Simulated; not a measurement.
`BC(=O)CCl` + `CCN` → `BNCC` + `O=CCCl`  (ligand exchange at a B–C bond)

Computed with an electronic-structure code on PBE0-D4/def2-TZVP structures; ΔE is electronic, products minus reactants. CCSD(T)/CBS adds triple-zeta CCSD(T) − MP2 to the extrapolated MP2 energy (def2 sets, frozen cores). Each species was taken in one conformer, which may not be the lowest. Close contacts that the SMILES don't draw, and that count in the energies: Cl···B 2.37 Å in `BC(=O)CCl`.

| species | CCSD(T)/CBS(def2) energy (Eh) |
| --- | --- |
| `BC(=O)CCl` | -638.21157 |
| `CCN` | -135.01652 |
| `BNCC` | -160.44809 |
| `O=CCCl` | -612.83844 |

Q: Work out ΔE.

A: ΔE = (-160.44809) + (-612.83844) − (-638.21157) − (-135.01652) = -0.05844 Eh = -1.59 eV.

Largest T1 diagnostic among the species: 0.015.

From PBE to PBE0 (25 % exact exchange), in def2-TZVPP and without D4, ΔE moves by −0.05 eV. In def2-TZVPP, CCSD(T) changes the Hartree–Fock value by +0.14 eV (the triples alone add +0.03 eV) and MP2 changes it by +0.13 eV.

Wall-clock times of runs on species here (7 to 12 atoms): PBE0-D4/def2-TZVPP single point (4 runs), 1.2 to 3.3 s each; PBE0-D4/def2-TZVP vibrational analysis (4 runs), 47 s to 2.9 min each. They ran on 2 threads of Arm Neoverse V2 (where recorded). Some hosts were shared, so the times are rough. The program was a development build.
